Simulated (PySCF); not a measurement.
(NaMe)2 ring

Cartesian coordinates in Å; atom numbers follow the order of the lines, from 1:
```xyz
10

Na   -1.386    0.357   -0.082
C    -0.121    0.068    2.189
Na    1.418    0.275    0.066
C     0.122   -0.066   -2.189
H    -0.202    0.959    2.812
H    -0.980   -0.558    2.451
H     0.744   -0.483    2.574
H     0.994   -0.673   -2.453
H    -0.736   -0.669   -2.506
H     0.147    0.790   -2.861
```

Method used: GIAO PBE/def2-SVP magnetisability, rotational g tensor and spin-rotation constants, non-relativistic, gas phase (PySCF). Geometry: GFN2-xTB.

The bonding changed while the geometry was optimised; results refer to the coordinates, not to the name.

**Question.** How diamagnetic is it, and how anisotropic?

**Answer.** Isotropic -953 × 10⁻³⁰ J/T², or -57.4 × 10⁻⁶ cm³/mol; principal values -1001, -939, -919 × 10⁻³⁰ J/T², anisotropy 74 × 10⁻³⁰ J/T² (root of half the summed squared differences of the principal values). The susceptibility is in cgs units.

**Question.** Split it along the inertial axes a, b, c into diamagnetic and paramagnetic parts about the centre of mass, with the quadrupole moment.

**Answer.** 
| axis | χ (10⁻⁶ cm³/mol) | diamagnetic (10⁻⁶ cm³/mol) | paramagnetic (10⁻⁶ cm³/mol) | summed x² of all electrons (Å²) | quadrupole Θ (D Å) |
| --- | --- | --- | --- | --- | --- |
| a | -60.3 | -251.8 | 191.5 | 108.8 | -26.14 |
| b | -56.5 | -505.0 | 448.4 | 49.1 | +25.29 |
| c | -55.4 | -669.6 | 614.2 | 10.3 | +0.85 |

Anisotropies 2χaa − χbb − χcc = -8.7 and 2χbb − χaa − χcc = +2.6 × 10⁻⁶ cm³/mol. Θ is traceless in Buckingham's convention.

**Question.** And the rotational g tensor?

**Answer.** 
| axis | rotational constant (GHz) | g | nuclear part | electronic part |
| --- | --- | --- | --- | --- |
| a | 5.1208 | +0.0551 | 0.5159 | -0.4607 |
| b | 3.1198 | -0.0163 | 0.6410 | -0.6573 |
| c | 2.0164 | +0.0020 | 0.5838 | -0.5818 |

Asymmetric top; isotopes 12C, 1H, 23Na; no vibrational averaging.

The PySCF run behind this (10 atoms in its input) took 5 s (wall time) on one thread of Intel Xeon 6975P-C, with a peak memory of 0.36 GiB. The host was shared, so the time is rough.
